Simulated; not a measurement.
Consider the ligand exchange at a Zn–C bond: `[F][Zn][CH2]S` + tert-butanol → `CC(C)(C)[O][Zn][F]` + CH₃SH.

Program: an electronic-structure code. Geometries: PBE0-D4/def2-TZVP. ΔE: electronic, gas phase. CCSD(T)/CBS adds triple-zeta CCSD(T) − MP2 to the extrapolated MP2 energy (def2 sets, frozen cores). This one scheme is used for every species. Scalar relativity is left out up to krypton. Each species was taken in one conformer, which may not be the lowest.

```json
{"species": "`[F][Zn][CH2]S`", "HF/CBS(def2) energy (Eh)": "-2314.54711"}
{"species": "`CC(C)(C)O`", "HF/CBS(def2) energy (Eh)": "-232.26659"}
{"species": "`CC(C)(C)[O][Zn][F]`", "HF/CBS(def2) energy (Eh)": "-2109.06674"}
{"species": "CH₃SH", "HF/CBS(def2) energy (Eh)": "-437.76777"}
```

Task: Work out ΔE.

Result: ΔE = (-2109.06674) + (-437.76777) − (-2314.54711) − (-232.26659) = -0.02081 Eh = -54.6 kJ/mol. CCSD(T)/CBS gives -43.2 kJ/mol.

Largest T1 diagnostic among the species: 0.016.

From BLYP to BHLYP (50 % exact exchange), in def2-TZVPP and without D4, ΔE moves by −4.5 kJ/mol. Leaving LDA and LC-ωPBE aside and taking each functional with its dispersion term where it has one, the values, not all of them listed here, spread over 13.0 kJ/mol, from B97M-V to PBE-D4.

Wall times of runs on species here (6 to 16 atoms): PBE0-D4/def2-TZVPP single point (4 runs), 0.35 to 6 s each on 2 to 4 threads, plus one NVIDIA H100 GPU for one of the runs; CCSD(T)/def2-TZVPP single point (2 runs), 1.4 s to 17 min each on 4 threads. They ran on Arm Neoverse V1 or Intel Xeon 6975P-C (where recorded). Some hosts and some GPUs were shared, and the program was a development build.
